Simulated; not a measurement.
Isolated molecules relaxed with PBE0-D4/def2-TZVP; ΔE leaves out vibrations. CCSD(T)/CBS adds triple-zeta CCSD(T) − MP2 to the extrapolated MP2 energy (def2 sets, frozen cores). This one scheme is used for every species. Functionals use def2-TZVPP. Each species was taken in one conformer, which may not be the lowest.

Consider the formal hydrolysis of a B–C bond: `[AlH2][SiH2]BC[SiH3]` + H₂O → `OB[SiH2][AlH2]` + `C[SiH3]`.

```tsv
level	ΔE (kJ/mol)
PBE	-115.2
SCS-MP2/def2-QZVPP	-113.6
```

Question: What does CCSD(T)/CBS give? (Estimate.)

Answer: the program gave: -107.6 kJ/mol. The listed levels differ from it by -7.6, -6.0 kJ/mol.

Largest T1 diagnostic among the species: 0.015.

The D4 term adds +12.0 kJ/mol with B3LYP and +6.9 kJ/mol with PBE0; it sums over pairs of atoms, weighted by their polarisabilities, and B3LYP, whose exchange is more repulsive, gets the larger term. In def2-TZVPP, CCSD(T) changes the Hartree–Fock value by +22.4 kJ/mol (the triples alone add +2.8 kJ/mol) and MP2 changes it by +25.5 kJ/mol.

B3LYP here is the variant with VWN-RPA as its local correlation; programs differ in this.

CCSD(T)/CBS has its own doubt, a few kJ/mol and more with outer-core shells, so smaller differences from it don't rank the levels.

Wall times of runs on species here (3 to 15 atoms): PBE0-D4/def2-TZVPP single point (4 runs), 0.2 to 5 s each; MP2/def2-QZVPP single point (2 runs), 9 to 36 s each. They ran on 2 to 4 threads of AMD EPYC 9B45 or Arm Neoverse V2 (where recorded). Some hosts were shared, so the times are rough. The program was a development build.
